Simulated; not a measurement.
Candidate structures and what became of them. H9NSi3. Multiplicity 1 throughout.

Method: PBE0/def2-TZVP, restricted as run.

|  | start | first stationary point | final structure | point group | ΔE (kcal/mol) |
|---|---|---|---|---|---|
| A | [SiH3]N([SiH3])[SiH3] | first-order saddle (C3v; mode on H; against the end: another conformation, H–Si–N–Si torsions 34° against 0/60°) | same bonds | C3h | 0.0 |
| B | [SiH3]N[SiH2][SiH3] | minimum | same bonds | C1 | 10.8 |
| C | N[SiH2][SiH2][SiH3] | minimum | same bonds | C1 | 18.8 |
| D | N[SiH]([SiH3])[SiH3] | minimum | same bonds | C1 | 20.7 |

A symmetric start tends to keep its symmetry and may stop on a saddle point; such points were followed down their imaginary modes. ΔE is the electronic energy of the final structure above the lowest one found. Bonds are judged by distance (1.2 times the sum of covalent radii, 1.32 for bridging hydrogen, 1.5 where pieces are held stiffly; atoms across a flat four-ring of two O, N, S or halogen bridges, and doubly bridged s-block atoms, are not joined). A few starts can't show that the lowest structure is among them. Each isomer stands in the conformation that its start led to.
